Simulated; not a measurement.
`CC(F)[TeH]` + `[AlH2][NH][SiH3]` → `[SiH3][NH][AlH][TeH]` + `CCF`  (formal exchange of groups at a Te–C bond)

Computed with an electronic-structure code on PBE0-D4/def2-TZVP structures; ΔE is electronic, products minus reactants. CCSD(T)/CBS adds triple-zeta CCSD(T) − MP2 to the extrapolated MP2 energy (def2 sets, frozen cores). DFT in def2-TZVPP. def2 core potentials past Kr. For Te outer-core shells are correlated without core-valence functions, which leaves a few kJ/mol of doubt a bond. Each species was taken in one conformer, which may not be the lowest.

`CC(F)[TeH]`:

Z-matrix (Å, degrees):
```
C
C 1 1.499
H 1 1.091 2 110.9
H 1 1.091 2 110.2 3 120.2
H 1 1.095 2 109.6 3 -120.5
F 2 1.378 1 110.0 3 60.7
Te 2 2.183 1 113.9 3 -57.2
H 2 1.091 1 112.6 3 -179.4
H 7 1.659 2 92.3 1 -62.4
```

`[AlH2][NH][SiH3]`:

Cartesian coordinates in Å:
```
Al -0.256 0.842 -1.549
N 0.329 -0.383 -0.394
Si 0.071 -0.491 1.310
H -1.144 2.025 -0.992
H 0.155 0.666 -3.068
H 0.895 -1.127 -0.782
H -0.627 -1.751 1.694
H -0.771 0.667 1.705
H 1.348 -0.448 2.076
```

`[SiH3][NH][AlH][TeH]`:

```xyz
10

Si   -1.310    0.512   -0.621
N     0.406    0.671   -0.535
Al    1.680   -0.178    0.374
Te    1.197   -2.073    1.975
H    -1.770    0.209   -2.004
H    -1.715   -0.602    0.273
H    -2.007    1.754   -0.183
H     0.771    1.407   -1.130
H     3.179    0.275    0.169
H    -0.431   -1.975    1.681
```

`CCF`:

Z-matrix (Å, degrees):
```
C
C 1 1.504
H 1 1.092 2 110.8
H 1 1.093 2 109.9 3 119.7
H 1 1.091 2 110.8 3 -120.6
F 2 1.386 1 110.1 3 60.3
H 2 1.094 1 111.6 3 179.4
H 2 1.094 1 111.6 3 -58.8
```

CCSD(T)/CBS gives -1.72 eV.

Problem. Another level gave -1.71 eV. Which?
A. PBE0/def2-TZVPP
B. HF/def2-TZVPP
C. r2SCAN/def2-TZVPP
D. PBE-D4/def2-TZVPP

Solution. C. r2SCAN -1.71, PBE-D4 -1.66, PBE0 -1.76, HF/def2-TZVPP -1.85 eV.

Largest T1 diagnostic among the species: 0.011.

In def2-TZVPP, CCSD(T) changes the Hartree–Fock value by +0.15 eV (the triples alone add +0.03 eV) and MP2 changes it by +0.11 eV. From PBE to PBE0 (25 % exact exchange), in def2-TZVPP and without D4, ΔE moves by −0.10 eV.

CCSD(T)/CBS has its own doubt, a few kJ/mol and more with outer-core shells, so smaller differences from it don't rank the levels.

Wall times of runs on species here (8 to 10 atoms): PBE-D4/def2-TZVPP single point (4 runs), 1.6 to 2.7 s each; PBE0-D4/def2-TZVPP single point (4 runs), 1.6 to 2.9 s each; PBE0-D4/def2-TZVP relaxation (4 runs), 9.5 to 33 s each; CCSD(T)/def2-TZVPP single point (4 runs), 9.5 s to 1.9 min each; PBE0-D4/def2-TZVP vibrational analysis (3 runs), 30 s to 2.1 min each. They ran on 2 to 4 threads of various AMD EPYC, Arm Neoverse and Intel Xeon processors (where recorded). Some hosts were shared with other jobs. The program was a development build.
